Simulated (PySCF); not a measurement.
## Radial density of Rn²⁺ (radon, charge +2)

UHF, [Xe] 4f14 5d10 6s2 6p4, high-spin 3P determinant. Computed with PySCF 2.14 in def2-QZVPPD with the def2 core potential (60 electrons), with a scalar-relativistic core potential. This is the valence pseudo-density: the core potential removes the inner electrons and smooths the orbitals near the nucleus.

```csv
r (bohr),4πr²ρ (e/bohr),4πr²(ρα − ρβ)
0.00239,1.276e-05,0.0000
0.00402,3.435e-05,0.0000
0.00676,8.590e-05,0.0000
0.0114,0.0001903,0.0000
0.0191,0.0003707,0.0000
0.0322,0.0005749,0.0000
0.0541,0.0007509,0.0000
0.0910,0.001459,0.0000
0.153,0.008971,0.0002
0.257,0.1387,0.0024
0.433,3.575,0.0641
0.728,23.91,0.2404
1.22,13.34,0.1468
2.06,4.296,1.2834
3.46,0.5655,0.2341
5.83,0.004369,0.0016
```

Energies and moments cover only the electrons outside the core potential. Spin-orbit coupling is strong in this species (close to jj coupling), so the high-spin LS determinant is a model state, not a physical level.
